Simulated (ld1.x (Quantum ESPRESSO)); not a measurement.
Te: ultrasoft pseudisation with LDA (PZ), scalar-relativistic reference atom.

The input file (ld1.x (Quantum ESPRESSO) 7.5):

```
&input
   title='Te', zed=52., rel=1, dft='PZ', iswitch=3,
   config='[Kr] 4d10 5s2 5p4',
   nld=3, rlderiv=2.55, eminld=-5.0, emaxld=5.0, deld=0.02
 /
 &inputp
   pseudotype=3, tm=.true., lloc=-1, rcloc=1.85,
   nlcc=.false.,
   file_pseudopw='Te.UPF', file_wfcaegen='ae.wfc', file_wfcncgen='nc.wfc', file_beta='beta', file_chi='chi', file_wfcusgen='us.wfc'
 /
6
5S  1  0   2.00   0.00  1.65  1.85  0.0
5S  1  0   0.00   2.25  1.65  1.85  0.0
5P  2  1   4.00   0.00  1.95  2.35  0.0
5P  2  1   0.00   4.30  1.95  2.35  0.0
4D  3  2  10.00   0.00  0.85  1.10  0.0
4D  3  2   0.00  -2.50  0.85  1.10  0.0
 &test
   configts(1)='4d10 5s2 5p4'
 /
```

Command:

```bash
ld1.x < Te.in > Te.out
```

Output (shortened: banner, matrices, multipoles, cross overlaps and the repeated all-electron block are left out):

```
Program LD1 v.7.5
     --------------------------- All-electron run ----------------------------

     Te
     scalar relativistic calculation

     atomic number is 52.00
     dft =PZ   lsd =0 sic =0 latt =0  beta=0.20 tr2=1.0E-14
     Exchange-correlation= PZ
                           (   1   1   0   0   0   0   0)
     mesh =1245 r(mesh) =  99.36066 a.u. xmin = -7.00 dx = 0.01250
     1 Ry =  13.60569312 eV, c = 137.03599908

     n l     nl                  e(Ry)          e(Ha)          e(eV)
     1 0     1S 1( 2.00)     -2322.0765     -1161.0383    -31593.4607
     2 0     2S 1( 2.00)      -356.1619      -178.0809     -4845.8289
     2 1     2P 1( 6.00)      -319.9077      -159.9539     -4352.5660
     3 0     3S 1( 2.00)       -70.8399       -35.4200      -963.8264
     3 1     3P 1( 6.00)       -59.0541       -29.5271      -803.4722
     4 0     4S 1( 2.00)       -12.0532        -6.0266      -163.9921
     4 1     4P 1( 6.00)        -8.3930        -4.1965      -114.1930
     3 2     3D 1(10.00)       -41.1817       -20.5908      -560.3049
     4 2     4D 1(10.00)        -3.0646        -1.5323       -41.6958
     5 0     5S 1( 2.00)        -1.1290        -0.5645       -15.3605
     5 1     5P 1( 4.00)        -0.4496        -0.2248        -6.1171

     final scf error:  9.5E-15 reached in  36 iterations

     Etot =  -13577.696953 Ry,   -6788.848477 Ha, -184733.978065 eV

     Ekin =   14222.673736 Ry,    7111.336868 Ha,  193509.334242 eV
     Encl =  -32856.317009 Ry,  -16428.158505 Ha, -447032.966382 eV
     Eh   =    5395.624922 Ry,    2697.812461 Ha,   73411.216895 eV
     Exc  =    -339.678602 Ry,    -169.839301 Ha,   -4621.562821 eV

     normalization and overlap integrals

     s(1S/1S) =  1.000000  <r> =   0.0278  <r2> =    0.0010  r(max) =   0.0181
     s(2S/2S) =  1.000000  <r> =   0.1200  <r2> =    0.0170  r(max) =   0.1014
     s(2P/2P) =  1.000000  <r> =   0.1048  <r2> =    0.0134  r(max) =   0.0810
     s(3S/3S) =  1.000000  <r> =   0.3226  <r2> =    0.1190  r(max) =   0.2934
     s(3P/3P) =  1.000000  <r> =   0.3206  <r2> =    0.1192  r(max) =   0.2861
     s(4S/4S) =  1.000000  <r> =   0.7646  <r2> =    0.6613  r(max) =   0.7038
     s(4P/4P) =  1.000000  <r> =   0.8213  <r2> =    0.7699  r(max) =   0.7399
     s(3D/3D) =  1.000000  <r> =   0.2970  <r2> =    0.1045  r(max) =   0.2372
     s(4D/4D) =  1.000000  <r> =   0.9732  <r2> =    1.1147  r(max) =   0.8076
     s(5S/5S) =  1.000000  <r> =   2.0763  <r2> =    4.9022  r(max) =   1.7749
     s(5P/5P) =  1.000000  <r> =   2.6629  <r2> =    8.2318  r(max) =   2.1679

     ------------------------ End of All-electron run ------------------------

     --------------------- Generating US pseudopotential ---------------------

      Generating local potential from pseudized AE potential:
      Matching radius rcloc =   1.8500

      Local pseudo, rcloc= 1.866 Estimated cut-off energy=     7.17 Ry

      Wfc   5S  rcut= 1.647  Using Troullier-Martins method
      Wfc-us  5S rcutus= 1.866  Estimated cut-off energy=    13.01 Ry

      Wfc   5S  rcut= 1.647  Using Troullier-Martins method
      Wfc-us  5S rcutus= 1.866  Estimated cut-off energy=    19.50 Ry

      Wfc   5P  rcut= 1.962  Using Troullier-Martins method
      Wfc-us  5P rcutus= 2.337  Estimated cut-off energy=    13.93 Ry

      Wfc   5P  rcut= 1.962  Using Troullier-Martins method
      Wfc-us  5P rcutus= 2.337  Estimated cut-off energy=    27.99 Ry

      Wfc   4D  rcut= 0.860  Using Troullier-Martins method
      Wfc-us  4D rcutus= 1.104  Estimated cut-off energy=    95.02 Ry

      Wfc   4D  rcut= 0.860  Using Troullier-Martins method
      Wfc-us  4D rcutus= 1.104  Estimated cut-off energy=    96.88 Ry

     ------------------- End of pseudopotential generation -------------------

     Computing logarithmic derivative in   2.53457
     Computing logarithmic derivative in   2.53457
     Computing the partial wave expansion
     R is outside the sphere for l=    0 j= 0.00
     R is outside the sphere for l=    0 j= 0.00
     R is outside the sphere for l=    1 j= 0.00
     R is outside the sphere for l=    1 j= 0.00
     R is outside the sphere for l=    2 j= 0.00
     R is outside the sphere for l=    2 j= 0.00

     ---------------------- Testing the pseudopotential ----------------------

     Te
     scalar relativistic calculation

     atomic number is 52.00   valence charge is 16.00
     dft =PZ   lsd =0 sic =0 latt =0  beta=0.20 tr2=1.0E-14
     mesh =1245 r(mesh) =  99.36066 xmin = -7.00 dx = 0.01250

     n l     nl             e AE (Ry)        e PS (Ry)    De AE-PS (Ry)
     3 2     4D   1(10.00)       -3.06458       -3.06458        0.00000
     1 0     5S   1( 2.00)       -1.12898       -1.12898        0.00001
     2 1     5P   1( 4.00)       -0.44960       -0.44960        0.00000

     eps = 3.1E-15  iter =  3

     Etot =  -13577.696953 Ry,   -6788.848477 Ha, -184733.978065 eV
     Etotps =  -188.804088 Ry,     -94.402044 Ha,   -2568.810486 eV

     Ekin =     123.145260 Ry,      61.572630 Ha,    1675.476621 eV
     Encl =    -390.109596 Ry,    -195.054798 Ha,   -5307.711453 eV
     Ehrt =     160.191291 Ry,      80.095645 Ha,    2179.513542 eV
     Ecxc =     -19.485836 Ry,      -9.742918 Ha,    -265.118307 eV
     Epseu=     -62.545207 Ry,     -31.272603 Ha,    -850.970889 eV

     ---------------------- End of pseudopotential test ----------------------
```

Generation and configuration tests took about 3.1 s on one core of a shared server CPU.

Transferability test of the new file with ld1.x, input:

```
&input
   title='Te', zed=52., rel=1, dft='PZ', iswitch=2,
   config='[Kr] 4d10 5s2 5p4'
 /
 &test
   file_pseudo='Te.UPF', nconf=10,
   configts(1)='4d10 5s2 5p4',
   configts(2)='4d10 5s2 5p3',
   configts(3)='4d10 5s2 5p2',
   configts(4)='4d10 5s2 5p1',
   configts(5)='4d10 5s2 5p4.3',
   configts(6)='4d10 5s1 5p5',
   configts(7)='4d9 5s2 5p5',
   configts(8)='4d9 5s2 5p4',
   configts(9)='4d10 5s2 5p4', lsdts(9)=1,
   configts(10)='4d10 5s2 5p3', lsdts(10)=1
 /
```

```bash
ld1.x < Te.test.in > Te.test.out
```

Pseudopotential blocks of its output, shortened (energy terms left out; the distinct warnings before each block abridged to one line each):

```
     ---------------------- Testing the pseudopotential ----------------------

     n l     nl             e AE (Ry)        e PS (Ry)    De AE-PS (Ry)
     3 2     4D   1(10.00)       -3.06458       -3.06458        0.00000
     1 0     5S   1( 2.00)       -1.12898       -1.12898        0.00001
     2 1     5P   1( 4.00)       -0.44960       -0.44960        0.00000

     eps = 3.1E-15  iter =  3

     Etot =  -13577.696953 Ry,   -6788.848477 Ha, -184733.978065 eV
     Etotps =  -188.804088 Ry,     -94.402044 Ha,   -2568.810486 eV

     ---------------------- End of pseudopotential test ----------------------

          ---------------------- Testing the pseudopotential ----------------------

     n l     nl             e AE (Ry)        e PS (Ry)    De AE-PS (Ry)
     3 2     4D   1(10.00)       -3.72966       -3.72640       -0.00326
     1 0     5S   1( 2.00)       -1.74453       -1.74358       -0.00095
     2 1     5P   1( 3.00)       -1.02138       -1.02075       -0.00063

     eps = 6.1E-15  iter = 20

     Etot =  -13576.968165 Ry,   -6788.484083 Ha, -184724.062397 eV
     Etotps =  -188.075345 Ry,     -94.037673 Ha,   -2558.895431 eV
     dEtot_ae =       0.728788 Ry
     dEtot_ps =       0.728743 Ry,   Delta E=       0.000045 Ry

     ---------------------- End of pseudopotential test ----------------------

          Warning: convergence not achieved
     Warning: n=1, l=0 expected 0 nodes, found 1
     Warning: n=2, l=1 expected 0 nodes, found 1
     Warning: n=3, l=2 expected 0 nodes, found 1
     ---------------------- Testing the pseudopotential ----------------------

     n l     nl             e AE (Ry)        e PS (Ry)    De AE-PS (Ry)
     3 2     4D   1(10.00)       -4.48943       -4.49976        0.01033  !
     1 0     5S   1( 2.00)       -2.43075       -2.44450        0.01375  !
     2 1     5P   1( 2.00)       -1.66050       -1.67483        0.01433  !

     eps = 7.5E-03  iter =201

     Etot =  -13575.632435 Ry,   -6787.816218 Ha, -184705.888862 eV
     Etotps =  -187.355485 Ry,     -93.677742 Ha,   -2549.101234 eV
     dEtot_ae =       2.064518 Ry
     dEtot_ps =       1.448603 Ry,   Delta E=       0.615915 Ry

     ---------------------- End of pseudopotential test ----------------------

          ---------------------- Testing the pseudopotential ----------------------

     n l     nl             e AE (Ry)        e PS (Ry)    De AE-PS (Ry)
     3 2     4D   1(10.00)       -5.32587       -5.31035       -0.01553  !
     1 0     5S   1( 2.00)       -3.17071       -3.18232        0.01161  !
     2 1     5P   1( 1.00)       -2.35117       -2.34321       -0.00796  !

     eps = 1.6E-15  iter = 43

     Etot =  -13573.630912 Ry,   -6786.815456 Ha, -184678.656752 eV
     Etotps =  -184.698838 Ry,     -92.349419 Ha,   -2512.955712 eV
     dEtot_ae =       4.066041 Ry
     dEtot_ps =       4.105250 Ry,   Delta E=      -0.039209 Ry

     ---------------------- End of pseudopotential test ----------------------

          ---------------------- Testing the pseudopotential ----------------------

     n l     nl             e AE (Ry)        e PS (Ry)    De AE-PS (Ry)
     3 2     4D   1(10.00)       -2.88812       -2.88842        0.00030
     1 0     5S   1( 2.00)       -0.96236       -0.96247        0.00012
     2 1     5P   1( 4.30)       -0.29498       -0.29506        0.00008

     eps = 1.7E-15  iter = 13

     Etot =  -13577.808384 Ry,   -6788.904192 Ha, -184735.494151 eV
     Etotps =  -188.915558 Ry,     -94.457779 Ha,   -2570.327108 eV
     dEtot_ae =      -0.111430 Ry
     dEtot_ps =      -0.111470 Ry,   Delta E=       0.000039 Ry

     ---------------------- End of pseudopotential test ----------------------

          ---------------------- Testing the pseudopotential ----------------------

     n l     nl             e AE (Ry)        e PS (Ry)    De AE-PS (Ry)
     3 2     4D   1(10.00)       -3.16250       -3.16657        0.00407
     1 0     5S   1( 1.00)       -1.18474       -1.18489        0.00016
     2 1     5P   1( 5.00)       -0.48942       -0.48927       -0.00015

     eps = 9.2E-15  iter = 13

     Etot =  -13577.009555 Ry,   -6788.504778 Ha, -184724.625539 eV
     Etotps =  -188.116495 Ry,     -94.058248 Ha,   -2559.455305 eV
     dEtot_ae =       0.687398 Ry
     dEtot_ps =       0.687593 Ry,   Delta E=      -0.000195 Ry

     ---------------------- End of pseudopotential test ----------------------

          ---------------------- Testing the pseudopotential ----------------------

     n l     nl             e AE (Ry)        e PS (Ry)    De AE-PS (Ry)
     3 2     4D   1( 9.00)       -3.52198       -3.59890        0.07692  !
     1 0     5S   1( 2.00)       -1.26314       -1.28739        0.02425  !
     2 1     5P   1( 5.00)       -0.52663       -0.53629        0.00967  !

     eps = 6.2E-15  iter = 31

     Etot =  -13574.892874 Ry,   -6787.446437 Ha, -184695.826618 eV
     Etotps =  -185.950969 Ry,     -92.975485 Ha,   -2529.991822 eV
     dEtot_ae =       2.804080 Ry
     dEtot_ps =       2.853119 Ry,   Delta E=      -0.049039 Ry

     ---------------------- End of pseudopotential test ----------------------

          ---------------------- Testing the pseudopotential ----------------------

     n l     nl             e AE (Ry)        e PS (Ry)    De AE-PS (Ry)
     3 2     4D   1( 9.00)       -4.21202       -4.28907        0.07704  !
     1 0     5S   1( 2.00)       -1.90382       -1.93144        0.02762  !
     2 1     5P   1( 4.00)       -1.12663       -1.13617        0.00954  !

     eps = 7.6E-15  iter = 50

     Etot =  -13574.072529 Ry,   -6787.036264 Ha, -184684.665255 eV
     Etotps =  -185.120456 Ry,     -92.560228 Ha,   -2518.692116 eV
     dEtot_ae =       3.624425 Ry
     dEtot_ps =       3.683632 Ry,   Delta E=      -0.059208 Ry

     ---------------------- End of pseudopotential test ----------------------

          ---------------------- Testing the pseudopotential ----------------------

     n l     nl             e AE (Ry)        e PS (Ry)    De AE-PS (Ry)
     3 2     4D   1( 5.00)       -3.06633       -3.06656        0.00023
     1 0     5S   1( 1.00)       -1.15852       -1.15958        0.00106
     2 1     5P   1( 3.00)       -0.47894       -0.47947        0.00054
     3 2     4D   2( 5.00)       -3.05098       -3.04944       -0.00154
     1 0     5S   2( 1.00)       -1.08588       -1.08390       -0.00198
     2 1     5P   2( 1.00)       -0.40777       -0.40664       -0.00113

     eps = 4.1E-15  iter = 16

     Etot =  -13577.732220 Ry,   -6788.866110 Ha, -184734.457895 eV
     Etotps =  -188.840202 Ry,     -94.420101 Ha,   -2569.301833 eV
     dEtot_ae =      -0.035267 Ry
     dEtot_ps =      -0.036113 Ry,   Delta E=       0.000846 Ry

     ---------------------- End of pseudopotential test ----------------------

          ---------------------- Testing the pseudopotential ----------------------

     n l     nl             e AE (Ry)        e PS (Ry)    De AE-PS (Ry)
     3 2     4D   1( 5.00)       -3.73049       -3.72656       -0.00393
     1 0     5S   1( 1.00)       -1.79227       -1.79277        0.00050
     2 1     5P   1( 3.00)       -1.07032       -1.07047        0.00015
     3 2     4D   2( 5.00)       -3.70371       -3.69700       -0.00670  !
     1 0     5S   2( 1.00)       -1.66212       -1.65674       -0.00538  !
     2 1     5P   2( 0.00)       -0.93658       -0.93309       -0.00349

     eps = 9.3E-15  iter = 24

     Etot =  -13577.064518 Ry,   -6788.532259 Ha, -184725.373344 eV
     Etotps =  -188.174443 Ry,     -94.087221 Ha,   -2560.243723 eV
     dEtot_ae =       0.632435 Ry
     dEtot_ps =       0.629645 Ry,   Delta E=       0.002790 Ry

     ---------------------- End of pseudopotential test ----------------------
```
